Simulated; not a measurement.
Start from `B[CH](C)[GeH3]` and change one atom or group to get `BC(C)C=N`.

PBE0-D4/def2-TZVP geometries, multiplicity 1. Each molecule was computed in one conformer, which needn't be the lowest.

Scalar relativity is left out up to krypton.

```
                                          property  `B[CH](C)[GeH3]`
                LUMO energy (PBE0/def2-TZVPP) / eV             -0.92
             LUMO energy (ωB97M-V/def2-TZVPP) / eV              0.93
              HOMO–LUMO gap (PBE0/def2-TZVPP) / eV              7.13
size of the dipole moment (ωB97M-V/def2-TZVPP) / D              1.18
             HOMO–LUMO gap (B3LYP/def2-TZVPP) / eV              6.71
    size of the dipole moment (PBE/def2-TZVPP) / D              1.30
```

Q: What does the change do to each property? (An estimate is asked.)

A: The calculation gave: 
```
                                          property  `BC(C)C=N`  shift
                LUMO energy (PBE0/def2-TZVPP) / eV       -1.48  -0.56
             LUMO energy (ωB97M-V/def2-TZVPP) / eV        0.42  -0.51
              HOMO–LUMO gap (PBE0/def2-TZVPP) / eV        6.06  -1.07
size of the dipole moment (ωB97M-V/def2-TZVPP) / D        1.95   0.77
             HOMO–LUMO gap (B3LYP/def2-TZVPP) / eV        5.59  -1.12
    size of the dipole moment (PBE/def2-TZVPP) / D        1.86   0.56
```

With PBE0 the HOMO rises by 0.51 eV and the LUMO falls by 0.56 eV, so the gap narrows by about 1.07 eV. PBE moves the HOMO by 0.86 eV and ωB97M-V by 0.26 eV. Dipoles are sizes alone; their direction can turn.

B3LYP here is the variant with VWN-RPA as its local correlation; programs differ in this.

Positive LUMOs are unbound, so they and the gaps depend on the basis.

Wall times of runs on species here (13 atoms): PBE0-D4/def2-TZVPP single point (2 runs), 2.7 to 3.6 s each; wB97M-V/def2-TZVPP single point (2 runs), 11 to 15 s each; PBE0-D4/def2-TZVP relaxation (2 runs), 43 s each. They ran on 4 threads of Arm Neoverse V1. The hosts were shared, and the program was a development build.
